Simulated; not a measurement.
Reactions of `OC(O)(F)O[SiH3]`.

Gas-phase electronic energies from the program, PBE0-D4/def2-TZVP geometries. CCSD(T)/CBS adds triple-zeta CCSD(T) − MP2 to the extrapolated MP2 energy (def2 sets, frozen cores). This one scheme is used for every species. Double bonds are as drawn, so ΔE can hold a change between cis and trans. Functionals use def2-TZVPP. def2 core potentials past Kr. For Ga, Sn outer-core shells are correlated without core-valence functions, which leaves a few kJ/mol of doubt a bond. Scalar relativity is left out up to krypton. Each species was taken in one conformer, which may not be the lowest.

```tsv
reaction	PBE-D4 (kJ/mol)	PBE0-D4 (kJ/mol)
`OC(O)(F)O[SiH3]` + `O[Si]O[SiH3]` → `[SiH3]O[Si]O[SiH3]` + `OC(O)(O)F`	-7	-9
`OC(O)(F)O[SiH3]` + `[NH2][Sn][OH]` → `[NH2][Sn][O][SiH3]` + `OC(O)(O)F`	-23	-25
`OC(O)(F)O[SiH3]` + `N=CCl` → `[SiH3]/N=C/Cl` + `OC(O)(O)F`	30	34
`OC(O)(F)O[SiH3]` + `CC(=N)Cl` → `C/C(Cl)=N\[SiH3]` + `OC(O)(O)F`	46	48
`OC(O)(F)O[SiH3]` + HCl → `OC(O)(F)Cl` + `O[SiH3]`	31	39
`OC(O)(F)O[SiH3]` + `[OH][GaH2]` → `[SiH3][O][GaH2]` + `OC(O)(O)F`	-12	-16
`OC(O)(F)O[SiH3]` + `O[CH2][AlH][Cl]` → `[SiH3]O[CH2][AlH][Cl]` + `OC(O)(O)F`	-14	-14
```

(1) Give the CCSD(T)/CBS values in the same order. (Estimate.)

Largest T1 diagnostic: 0.017, for `[NH2][Sn][OH]`.

Answers

(1) The calculation gave: -8, -25, 41, 56, 42, -14, -11 kJ/mol.

Wall times of runs on species here (2 to 11 atoms): PBE-D4/def2-TZVPP single point (17 runs), 0.25 to 2.8 s each; PBE0-D4/def2-TZVP vibrational analysis (15 runs), 1.5 s to 2.6 min each. They ran on 2 to 4 threads of various AMD EPYC, Arm Neoverse and Intel Xeon processors (where recorded). Some hosts were shared with other jobs. The program was a development build.
